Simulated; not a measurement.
`BC([SiH3])Cl` → `BCCl` + `[SiH2]` at 700 K and 1 bar (silylene formation by 1,1-elimination).

Program: an electronic-structure code. Geometries: PBE0-D4/def2-TZVP. ΔE: electronic, gas phase. CBS: MP2 limit from def2 TZ/QZ plus the TZ coupled-cluster correction, frozen cores. This one scheme is used for every species.

| species | CCSD(T)/CBS energy (Eh) | H − E (kJ/mol) | S (J/(mol·K)) |
| --- | --- | --- | --- |
| `BC([SiH3])Cl` | -815.28706 | 241.3 | 443.8 |
| `BCCl` | -525.00385 | 174.6 | 352.3 |
| `[SiH2]` | -290.19011 | 56.3 | 240.4 |

H − E and S are ideal-gas, rigid-rotor, harmonic terms from PBE0-D4/def2-TZVP, for one conformer and one mirror image of each species. 1 Eh = 2625.50 kJ/mol, R = 8.31446 J/(mol·K).

Problem. By hand: ΔE, ΔH, ΔS and ΔG.

Solution. ΔE = (-525.00385) + (-290.19011) − (-815.28706) = 0.09310 Eh = 244.4 kJ/mol. Δ(H − E) = 174.6 + 56.3 − 241.3 = -10.4, so ΔH = 234.0 kJ/mol. ΔS = 352.3 + 240.4 − 443.8 = 148.9 J/(mol·K). ΔG = 234.0 − 700 × (148.9)/1000 = 129.8 kJ/mol.

Problem. By hand: the equilibrium constant, and the temperature at which ΔG would vanish if ΔH and ΔS stayed fixed.

Solution. log₁₀ K = −ΔG/(RT ln 10) = -9.7. ΔG = 0 at ΔH/ΔS = 1572 K.

The number of gas molecules changes by +1, which sets the sign of ΔS. A doubt of 5 kJ/mol in ΔE shifts log₁₀ K by 0.4 here. Other conformers and mirror images would add mixing entropy, several J/(mol·K) or more a flexible species. These are equilibria of isolated gas molecules and say nothing of rates. Largest T1 diagnostic: 0.014 (customary marks: 0.02 for closed shells, 0.045 for open ones).

Wall times of runs on species here (3 to 10 atoms): PBE0-D4/def2-TZVP relaxation (3 runs), 1.3 to 69 s each; PBE0-D4/def2-TZVP vibrational analysis (3 runs), 0.9 s to 4.4 min each. They ran on 2 threads of Arm Neoverse V1 or Intel Xeon Platinum 8259CL (where recorded). Some hosts were shared, so the times are rough. The program was a development build.
